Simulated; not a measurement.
One change: `[F][AlH][CH2][SiH2]S` becomes `CC[CH2][AlH][F]`.

PBE0-D4/def2-TZVP geometries, multiplicity 1. Each molecule was computed in one conformer, which needn't be the lowest.

```json
{"property": "HOMO energy (PBE/def2-TZVPP) / eV", "`[F][AlH][CH2][SiH2]S`": "-6.51"}
{"property": "LUMO energy (PBE0/def2-TZVPP) / eV", "`[F][AlH][CH2][SiH2]S`": "-0.49"}
{"property": "HOMO energy (PBE0/def2-TZVPP) / eV", "`[F][AlH][CH2][SiH2]S`": "-7.74"}
{"property": "LUMO energy (B3LYP/def2-TZVPP) / eV", "`[F][AlH][CH2][SiH2]S`": "-0.73"}
{"property": "HOMO energy (ωB97M-V/def2-TZVPP) / eV", "`[F][AlH][CH2][SiH2]S`": "-9.90"}
{"property": "size of the dipole moment (PBE/def2-TZVPP) / D", "`[F][AlH][CH2][SiH2]S`": "2.90"}
```

Question: Give the same properties after the change, and the shifts. (Estimate.)

Answer: The calculation gave: 
```
                                      property  `CC[CH2][AlH][F]`  shift
             HOMO energy (PBE/def2-TZVPP) / eV              -6.55  -0.04
            LUMO energy (PBE0/def2-TZVPP) / eV              -0.86  -0.37
            HOMO energy (PBE0/def2-TZVPP) / eV              -7.81  -0.07
           LUMO energy (B3LYP/def2-TZVPP) / eV              -1.10  -0.37
         HOMO energy (ωB97M-V/def2-TZVPP) / eV             -10.02  -0.12
size of the dipole moment (PBE/def2-TZVPP) / D               1.86  -1.04
```

With PBE0 the HOMO falls by 0.07 eV and the LUMO falls by 0.37 eV, so the gap narrows by about 0.30 eV. PBE moves the HOMO by -0.04 eV and ωB97M-V by -0.12 eV. Dipoles are sizes alone; their direction can turn.

B3LYP here is the variant with VWN-RPA as its local correlation; programs differ in this.

Positive LUMOs are unbound, so they and the gaps depend on the basis.

Wall times of runs on species here (11 to 13 atoms): PBE0-D4/def2-TZVPP single point (2 runs), 2.9 to 3.2 s each; wB97M-V/def2-TZVPP single point (2 runs), 9 to 13 s each; PBE0-D4/def2-TZVP relaxation (2 runs), 37 s to 2.1 min each. They ran on 4 threads of Arm Neoverse V1 or Intel Xeon Platinum 8488C. The hosts were shared, so the times are rough. The program was a development build.
